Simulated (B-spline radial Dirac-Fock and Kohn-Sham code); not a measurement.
# Photoemission from Sg³⁺ at 2000 eV, detector at θ = 45°, φ = 0°

System: Sg³⁺, configuration [Rn] 5f14 6d3 (predicted ground configuration). Level of theory: Dirac-Hartree-Slater photoionisation with a Latter tail; cross sections with all multipoles, angular parameters from the dipole term and its interference with E2; an atomic code on a B-spline grid. Thresholds are orbital energies of the model. For linearly polarised light dσ/dΩ = σ/(4π) [1 + β P₂(cos θ) + (δ + γ cos²θ) sin θ cos φ], with θ from the polarisation vector and φ the angle between the beam and the projection of the electron momentum on the plane normal to the polarisation. The dipole factor is 1 + βP₂ and the non-dipole term is the rest of the bracket. Open shells are filled statistically over j.

```csv
subshell,threshold (eV),σ (kb),β,γ,δ,dipole factor,non-dipole term,dσ/dΩ (kb/sr)
4p3/2,1694.5,89.3,0.24,0.13,0.175,1.059,+0.171,8.74
4d3/2,1360.9,131,0.28,0.18,0.129,1.071,+0.154,12.8
4d5/2,1268.5,203,0.78,0.25,0.072,1.195,+0.139,21.5
4f5/2,828.0,291,0.85,-0.05,0.039,1.213,+0.010,28.3
4f7/2,801.3,367,0.89,-0.04,0.043,1.223,+0.015,36.1
5s,621.0,7.75,1.04,0.85,0.007,1.260,+0.307,0.966
5p1/2,529.3,6.05,0.99,0.99,-0.017,1.248,+0.338,0.763
5p3/2,381.6,29.6,1.08,0.38,0.004,1.270,+0.138,3.31
5d3/2,246.5,33.6,0.92,0.11,0.000,1.231,+0.038,3.40
5d5/2,224.8,49.4,1.29,0.05,0.000,1.323,+0.019,5.27
5f5/2,69.58,35.6,1.09,0.06,0.045,1.274,+0.052,3.76
5f7/2,65.60,44.2,1.11,0.06,0.048,1.277,+0.057,4.69
6s,126.1,1.92,1.14,0.81,0.004,1.286,+0.289,0.241
6p1/2,95.70,1.36,1.18,0.92,-0.034,1.294,+0.301,0.173
6p3/2,68.68,5.26,1.17,0.34,-0.006,1.293,+0.118,0.590
6d3/2,34.77,1.03,1.00,0.08,-0.004,1.251,+0.027,0.105
6d5/2,32.64,1.43,1.35,0.03,-0.001,1.336,+0.009,0.153
```

Values without a named source are computed, but for edge energies of neutral atoms, which are taken from tables.
